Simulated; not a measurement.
Reactions of C7H10N2 (`CN(N)c1ccccc1`).

Calculated with an electronic-structure code (gas phase, PBE0-D4/def2-TZVP geometries, no zero-point term in ΔE). CBS: MP2 limit from def2 TZ/QZ plus the TZ coupled-cluster correction, frozen cores. This one scheme is used for every species, atoms too. For atomizations the MP2-based limit and the directly extrapolated one differ by several kJ/mol either way, and by 10 to 25 for some Ge, Se and Sn compounds, so smaller differences from it don't rank the levels. Open shells (•) are unrestricted, without spin–orbit coupling. Spin–orbit coupling would lower the free atoms: a little for C. Elements past krypton have def2 core potentials. For Sb outer-core shells are correlated without core-valence functions, so the limit isn't a true one: a few kJ/mol of doubt a bond, and 10 to 20 or more in all where bonds break to atoms. One conformer a species, not always the lowest.

Question: Order these by ΔE at CCSD(T)/CBS, lowest first. (Estimate.)
A. `CN(N)c1ccccc1` + `CCS` → `CCSc1ccccc1` + `CNN`
B. `CN(N)c1ccccc1` + `Cc1cccc(C(=O)O)c1` → `CCc1cccc(C(=O)O)c1` + `NNc1ccccc1`
C. `CN(N)c1ccccc1` + `BN[SiH2][SiH3]` → `BN([SiH2][SiH3])c1ccccc1` + `CNN`
D. `CN(N)c1ccccc1` → 7 C• + 10 H• + 2 N•
E. `CN(N)c1ccccc1` → `[CH2]` (triplet) + `NNc1ccccc1`
F. `CN(N)c1ccccc1` + `[NH2][SbH][OH]` → `C[O][SbH][NH2]` + `NNc1ccccc1`

Answer: B (-0.26 eV), A (+0.01 eV), C (+0.19 eV), F (+0.29 eV), E (+4.26 eV), D (+85.40 eV).

Largest T1 diagnostic: 0.014, for `[NH2][SbH][OH]`.

Wall-clock times of runs on species here (3 to 22 atoms): PBE0-D4/def2-TZVP relaxation (12 runs), 2.4 to 53 s each on 2 to 4 threads, plus one NVIDIA H100 GPU for 5 of the runs; PBE0-D4/def2-TZVP vibrational analysis (6 runs), 1.9 s to 10 min each on 2 to 4 threads. They ran on various AMD EPYC, Arm Neoverse and Intel Xeon processors (where recorded). Some hosts and some GPUs were shared with other jobs. The program was a development build.
